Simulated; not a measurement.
Computed with an electronic-structure code on PBE0-D4/def2-TZVP structures; ΔE is electronic, products minus reactants. CCSD(T)/CBS is the MP2 limit (def2-TZVPP, def2-QZVPP) plus CCSD(T) − MP2 in def2-TZVPP, frozen cores. This one scheme is used for every species. DFT in def2-TZVPP. Each species was taken in one conformer, which may not be the lowest.

Reaction (formal exchange of groups at the Si–O bond): `CCO[SiH](C)F` + `C=C=C` → `C=C=C[SiH](C)F` + ethanol

```
             level  ΔE (eV)
            PBE-D4     0.86
         r2SCAN-D4     0.96
           ωB97M-V     0.98
            B2PLYP     1.01
               PBE     0.86
SCS-MP2/def2-TZVPP     1.00
   CCSD/def2-TZVPP     1.01
     MP2/CBS(def2)     0.96
```

Question: What does CCSD(T)/CBS give? (Estimate.)

Answer: the program gave: +0.98 eV. The listed levels differ from it by -0.12, -0.02, 0.00, 0.03, -0.12, 0.02, 0.03, -0.02 eV.

Largest T1 diagnostic among the species: 0.012.

In def2-TZVPP, CCSD(T) changes the Hartree–Fock value by −0.15 eV (the triples alone add −0.03 eV) and MP2 changes it by −0.17 eV. From PBE to PBE0 (25 % exact exchange), in def2-TZVPP and without D4, ΔE moves by +0.04 eV.

CCSD(T)/CBS has its own doubt, a few kJ/mol and more with outer-core shells, so smaller differences from it don't rank the levels.

Wall-clock times of runs on species here (7 to 15 atoms): PBE-D4/def2-TZVPP single point (4 runs), 0.75 to 4.5 s each on 2 to 4 threads, plus one NVIDIA H100 GPU for one of the runs; CCSD(T)/def2-QZVPP single point, 1.9 min on 4 threads. They ran on various AMD EPYC and Arm Neoverse processors (where recorded). Some hosts and some GPUs were shared with other jobs. The program was a development build.
